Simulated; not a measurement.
Reactions of `O=CO[SiH2]CO`.

Program: an electronic-structure code. Geometries: PBE0-D4/def2-TZVP. ΔE: electronic, gas phase. CBS: MP2 limit from def2 TZ/QZ plus the TZ coupled-cluster correction, frozen cores. This one scheme is used for every species, atoms too. DFT in def2-TZVPP. B3LYP here is the variant with VWN-RPA as its local correlation; programs differ in this. No spin–orbit coupling; open shells (•) take unrestricted orbitals. Spin–orbit coupling would lower the free atoms: a little for C, O, Si. Elements past krypton have def2 core potentials. For Br, In, Se outer-core shells are correlated without core-valence functions, so the limit isn't a true one: a few kJ/mol of doubt a bond, and 10 to 20 or more in all where bonds break to atoms. Scalar relativity is left out up to krypton. Each species was taken in one conformer, which may not be the lowest.

| reaction | r2SCAN-D4 (kJ/mol) | CCSD/CBS(def2) (kJ/mol) | B3LYP-D4 (kJ/mol) | CCSD(T)/CBS(def2) (kJ/mol) |
| --- | --- | --- | --- | --- |
| `O=CO[SiH2]CO` + `C#C[SiH2]O` → `O=CO[SiH2][SiH2]O` + `C#CCO` | 37 | 50 | 39 | 49 |
| `O=CO[SiH2]CO` + H–F → `O=CO[SiH2]F` + CH₃OH | -157 | -157 | -156 | -153 |
| `O=CO[SiH2]CO` → `CO[SiH](O)C=O` | -74 | -89 | -80 | -86 |
| `O=CO[SiH2]CO` → `O=C([SiH3])OCO` | 110 | 123 | 114 | 119 |
| `O=CO[SiH2]CO` + `[CH3][InH2]` → `O=CO[SiH3]` + `[CH3][InH][CH2]O` | 28 | 26 | 28 | 24 |
| `O=CO[SiH2]CO` → 2 C• + 6 H• + 3 O• + Si• | 4724 | 4634 | 4700 | 4717 |
| `O=CO[SiH2]CO` + HBr → `OC[SiH2]Br` + `O=CO` | -20 | -14 | -13 | -15 |
| `O=CO[SiH2]CO` + H₂ → `O=CO[SiH3]` + CH₃OH | -27 | -34 | -30 | -30 |
| `O=CO[SiH2]CO` + H₂Se → `OC[SiH2][SeH]` + `O=CO` | 20 | 24 | 25 | 23 |
| `O=CO[SiH2]CO` → `O=CC(O)[SiH2]O` | 8 | 10 | 13 | 8 |

Largest T1 diagnostic: 0.016, for `O=CO`.

Wall times of runs on species here (2 to 12 atoms): PBE0-D4/def2-TZVPP single point (19 runs), 0.05 to 4.3 s each on 2 to 4 threads, plus one NVIDIA H100 GPU for one of the runs; PBE0-D4/def2-TZVP vibrational analysis (14 runs), 0.15 s to 4.2 min each on 2 to 4 threads. They ran on various AMD EPYC and Arm Neoverse processors (where recorded). Some hosts and some GPUs were shared, and the program was a development build.
